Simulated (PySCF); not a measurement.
In(H)2(F)(HOMe) (CH₆FInO), SMILES CO.[F][InH2] (of its parts, which are bonded in the computed structure), neutral, multiplicity 1.

Coordinates come from a r2SCAN-D4/def2-SVP optimisation. The def2 effective core potentials stand for the cores of In; spin–orbit coupling is left out.

Level of theory: PBE/def2-TZVP (PySCF).

| Property | Value |
|---|---|
| total energy | -406.79074 hartree |
| highest occupied level | -7.06 eV |
| lowest empty level | -1.44 eV |
| orbital gap | 5.62 eV |
| dipole moment | 2.73 D |
| quadrupole, principal values (traceless, Buckingham form, about the centre of nuclear charge) | -6.26, -4.46, 10.72 D·Å |
| mean static polarisability | 57.3 bohr³ (8.48 Å³) |
| polarisability, principal values | 49.9, 56.2, 65.7 bohr³ |
